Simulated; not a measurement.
A set of 12 reactions (ligand exchange), with CCSD(T)/CBS values in kJ/mol:

| reaction | ΔE |
| --- | --- |
| `BBC(C)=O` + `CC(N)O` → `BNC(C)O` + `BC(C)=O` | -156.7 |
| `CB(C)[SiH3]` + `BN[SiH2]F` → `BN([SiH3])[SiH2]F` + `CBC` | -58.8 |
| `F[SiH2][GeH]([F])[Cl]` + `O[Si](O)(O)O` → `O[Si](O)(O)O[SiH2]F` + `[F][GeH2][Cl]` | -127.4 |
| `[SiH3][O][In]([SH])[Cl]` + HBr → `[SiH3][O][In]([SH])[Br]` + HCl | -21.7 |
| `C[S][Ge][F]` + `O[SiH3]` → `[F][Ge][O][SiH3]` + CH₃SH | -13.8 |
| `BOC(=C)[SiH3]` + `C=CN[SiH3]` → `BN([SiH3])C=C` + `C=C(O)[SiH3]` | 5.0 |
| `[SiH3]B[SiH2][SiH3]` + `C[SiH2]O` → `C[SiH2]OB[SiH3]` + `[SiH3][SiH3]` | -139.1 |
| `OC(=S)[O][GeH3]` + HBr → `[GeH3][Br]` + `OC(O)=S` | -45.1 |
| `[Cl][Zr]([Cl])([Cl])[Cl]` + HBr → `[Cl][Zr]([Cl])([Cl])[Br]` + HCl | -3.7 |
| `BO[SiH](O)[SiH3]` + `CN[SiH2]Cl` → `BN(C)[SiH2]Cl` + `O[SiH](O)[SiH3]` | -2.2 |
| `C[O][Zr]([CH3])([OH])[Cl]` + `CCO` → `CC[O][Zr]([OH])([Cl])[O]C` + CH₄ | -188.1 |
| `F[SiH2][SiH]1C[SiH2]1` + `SS` → `F[SiH2]SS` + `C1[SiH2][SiH2]1` | -57.1 |

Calculated with an electronic-structure code (gas phase, PBE0-D4/def2-TZVP geometries, no zero-point term in ΔE). CCSD(T)/CBS is the MP2 limit (def2-TZVPP, def2-QZVPP) plus CCSD(T) − MP2 in def2-TZVPP, frozen cores. This one scheme is used for every species. Functionals use def2-TZVPP. B3LYP here is the variant with VWN-RPA as its local correlation; programs differ in this. Elements past krypton have def2 core potentials. For Br, Ge, In, Zr outer-core shells are correlated without core-valence functions, which leaves a few kJ/mol of doubt a bond. Scalar relativity is left out up to krypton. Each species was taken in one conformer, which may not be the lowest. Close contacts that the SMILES don't draw, and that count in the energies: O···B 1.75 Å in `BC(C)=O`.

(1) Give the mean, mean absolute and largest difference (level minus CCSD(T)/CBS, kJ/mol) for: PBE-D4, PBE0-D4, B3LYP-D4, ωB97X-V, ωB97M-V, PBE, PBE0, B3LYP, SCS-MP2/def2-TZVPP, CCSD/def2-TZVPP, CCSD(T)/def2-TZVPP, HF/def2-QZVPP, SCS-MP2/def2-QZVPP, MP2/CBS(def2). (Best estimate.)

The largest T1 diagnostic in the set is 0.019, for `BBC(C)=O` (customary mark 0.02).

CCSD(T)/CBS is a level of theory with its own doubt, and the functionals carry their triple-zeta basis error, so these figures describe this set and don't rank the functionals.

Answers

(1) The program gave:
```
             level  mean  mean absolute  largest
            PBE-D4   7.5            9.2     26.0
           PBE0-D4   4.6            6.3     14.9
          B3LYP-D4   2.1            4.2      6.8
           ωB97X-V   1.0            3.6     -6.4
           ωB97M-V  -0.8            3.1     -6.4
               PBE   7.9            9.9     26.8
              PBE0   4.9            7.1     15.7
             B3LYP   2.8            5.9     -9.5
SCS-MP2/def2-TZVPP  -4.2            5.7    -10.5
   CCSD/def2-TZVPP  -0.8            2.7     -7.8
CCSD(T)/def2-TZVPP  -0.8            2.1     -4.3
     HF/def2-QZVPP  -3.1           13.9    -28.2
SCS-MP2/def2-QZVPP  -3.8            5.1     -9.8
     MP2/CBS(def2)  -4.0            4.3    -11.4
```

Wall-clock times of runs on species here (2 to 17 atoms): PBE-D4/def2-TZVPP single point (45 runs), 0.25 to 14 s each on 2 to 4 threads, plus one NVIDIA H100 GPU for 4 of the runs; B3LYP-D4/def2-TZVPP single point (45 runs), 0.25 to 14 s each on 2 to 4 threads, plus one NVIDIA H100 GPU for 4 of the runs; wB97X-V/def2-TZVPP single point (45 runs), 0.6 to 18 s each on 2 to 4 threads, plus one NVIDIA H100 GPU for 4 of the runs; CCSD(T)/def2-QZVPP single point (9 runs), 0.95 to 34 s each on 2 to 4 threads, plus one NVIDIA H100 GPU for 4 of the runs; PBE0-D4/def2-TZVP relaxation (45 runs), 0.65 s to 3.6 min each on 2 to 4 threads, plus one NVIDIA H100 GPU for 8 of the runs; PBE0-D4/def2-TZVP vibrational analysis (32 runs), 1.5 s to 4.1 min each on 2 to 4 threads, plus one NVIDIA H100 GPU for 3 of the runs. They ran on various AMD EPYC, Arm Neoverse and Intel Xeon processors (where recorded). Some hosts and some GPUs were shared with other jobs. The program was a development build.
